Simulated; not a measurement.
Consider the silylene formation by 1,1-elimination: `C=C[SiH](O)F` → `C=CF` + `O[SiH]`.

Gas-phase electronic energies from the program, PBE0-D4/def2-TZVP geometries. CCSD(T)/CBS is the MP2 limit (def2-TZVPP, def2-QZVPP) plus CCSD(T) − MP2 in def2-TZVPP, frozen cores. This one scheme is used for every species. DFT in def2-TZVPP. B3LYP here is the variant with VWN-RPA as its local correlation; programs differ in this. HSE06 is defined as in plane-wave codes. Each species was taken in one conformer, which may not be the lowest.

```tsv
level	ΔE (kJ/mol)	difference from CCSD(T)/CBS
PBE-D4	391.4	-32.3
revPBE-D4	389.3	-34.4
BLYP-D4	383.9	-39.8
r2SCAN-D4	426.2	2.5
B97M-V	410.0	-13.7
PBE0-D4	413.8	-9.9
B3LYP-D4	404.2	-19.5
r2SCANh-D4	430.5	6.8
r2SCAN0-D4	436.6	12.9
HSE06-D4	413.1	-10.6
BHLYP-D4	428.3	4.6
CAM-B3LYP-D4	414.2	-9.5
ωB97X-V	417.6	-6.1
ωB97M-V	407.4	-16.3
B2PLYP	409.7	-14.0
PBE-QIDH	433.2	9.5
PBE	382.1	-41.6
revPBE	366.2	-57.5
BLYP	364.4	-59.3
PBE0	405.8	-17.9
B3LYP	389.4	-34.3
r2SCANh	428.0	4.3
HSE06	405.6	-18.1
BHLYP	416.5	-7.2
LC-ωPBE	421.6	-2.1
RPA@PBE/def2-TZVPP	389.2	-34.5
HF/def2-SVP	392.0	-31.7
MP2/def2-SVP	406.0	-17.7
CCSD/def2-SVP	379.5	-44.2
CCSD(T)/def2-SVP	378.1	-45.6
HF/def2-TZVPP	416.0	-7.7
MP2/def2-TZVPP	439.1	15.4
SCS-MP2/def2-TZVPP	425.3	1.6
CCSD/def2-TZVPP	414.2	-9.5
HF/def2-QZVPP	417.8	-5.9
MP2/def2-QZVPP	445.3	21.6
SCS-MP2/def2-QZVPP	432.1	8.4
HF/CBS(def2)	418.0	-5.7
MP2/CBS(def2)	448.9	25.2
CCSD/CBS(def2)	424.0	0.3
CCSD(T)/CBS	423.7	0
```

Largest T1 diagnostic among the species: 0.016.

From BLYP to BHLYP (50 % exact exchange), in def2-TZVPP and without D4, ΔE moves by +52.1 kJ/mol. At CCSD(T), def2-SVP lies −45.6 kJ/mol from the extrapolated value and def2-TZVPP −9.8 kJ/mol. Leaving LDA and LC-ωPBE aside and taking each functional with its dispersion term where it has one, the values spread over 52.7 kJ/mol, from BLYP-D4 to r2SCAN0-D4. LDA lies +30.8 kJ/mol from PBE without D4.

CCSD(T)/CBS has its own doubt, a few kJ/mol and more with outer-core shells, so smaller differences from it don't rank the levels.

Wall-clock times of runs on species here (4 to 10 atoms): CCSD(T)/def2-SVP single point (3 runs), 0.2 to 3.7 s each; BHLYP-D4/def2-TZVPP single point (3 runs), 0.35 to 2.7 s each; B3LYP-D4/def2-TZVPP single point (3 runs), 0.4 to 4.3 s each; r2SCAN-D4/def2-TZVPP single point (3 runs), 0.8 to 3.7 s each; PBE0-D4/def2-TZVP relaxation (3 runs), 2.1 to 37 s each; PBE0-D4/def2-TZVP vibrational analysis (3 runs), 6 s to 2 min each. They ran on 2 to 4 threads of Arm Neoverse V2 or Intel Xeon at 2.8 GHz (where recorded). Some hosts were shared, and the program was a development build.
